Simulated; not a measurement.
Someone proposes this structure and relaxes it. SnH4, start shape: tetrahedral.

```xyz
5

Sn     0.0000     0.0000     0.0000
H      0.0000     0.0000     1.7458
H      1.6460     0.0000    -0.5819
H     -0.8230     1.4255    -0.5819
H     -0.8230    -1.4255    -0.5819
```
Charge 0, spin multiplicity 1.

Calculation: PBE-D3(BJ)/def2-TZVP with def2 ECPs, restricted.

After 4 energy evaluations the energy has fallen by 0.022 eV and the intended bonds are there, in a shape that is tetrahedral. The end point (Td): minimum.

Final geometry:
Bonds (Å): Sn1–H2 1.716, Sn1–H3 1.716, Sn1–H4 1.716, Sn1–H5 1.716; angles (°): H2–Sn1–H3 109.5, H2–Sn1–H4 109.5, H2–Sn1–H5 109.5, H3–Sn1–H4 109.5, H3–Sn1–H5 109.5, H4–Sn1–H5 109.5.

Bonds are judged by distance (1.2 times the sum of covalent radii, 1.32 for bridging hydrogen, 1.5 where pieces are held stiffly; atoms across a flat four-ring of two O, N, S or halogen bridges, and doubly bridged s-block atoms, are not joined).
